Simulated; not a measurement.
`NC([SiH3])S` + H–F → `NC(F)[SiH3]` + H₂S  (substitution at a C–S bond)

Isolated molecules relaxed with PBE0-D4/def2-TZVP; ΔE leaves out vibrations. CCSD(T)/CBS is the MP2 limit (def2-TZVPP, def2-QZVPP) plus CCSD(T) − MP2 in def2-TZVPP, frozen cores. This one scheme is used for every species. DFT in def2-TZVPP. B3LYP here is the variant with VWN-RPA as its local correlation; programs differ in this. One conformer a species, not always the lowest.

CCSD(T)/CBS gives +0.20 eV.

Task: Another level gave -0.10 eV. Which?
A. B3LYP/def2-TZVPP
B. ωB97M-V/def2-TZVPP
C. SCS-MP2/def2-TZVPP
D. r2SCAN/def2-TZVPP

Result: A. B3LYP -0.10, SCS-MP2/def2-TZVPP 0.17, r2SCAN -0.01, ωB97M-V 0.04 eV.

Largest T1 diagnostic among the species: 0.012.

From PBE to PBE0 (25 % exact exchange), in def2-TZVPP and without D4, ΔE moves by +0.06 eV. The D4 term adds +0.12 eV with B3LYP and +0.06 eV with PBE0; it sums over pairs of atoms, weighted by their polarisabilities, and B3LYP, whose exchange is more repulsive, gets the larger term. In def2-TZVPP, CCSD(T) changes the Hartree–Fock value by +0.26 eV (the triples alone add +0.04 eV) and MP2 changes it by +0.40 eV.

CCSD(T)/CBS has its own doubt, a few kJ/mol and more with outer-core shells, so smaller differences from it don't rank the levels.

Wall times of runs on species here (2 to 11 atoms): B97M-V/def2-TZVPP single point (3 runs), 0.45 to 12 s each on 2 threads; CCSD(T)/def2-TZVPP single point (4 runs), 0.25 s to 2.4 min each on 2 to 4 threads. They ran on Arm Neoverse N1 or Arm Neoverse V1 (where recorded). Some hosts were shared, so the times are rough. The program was a development build.
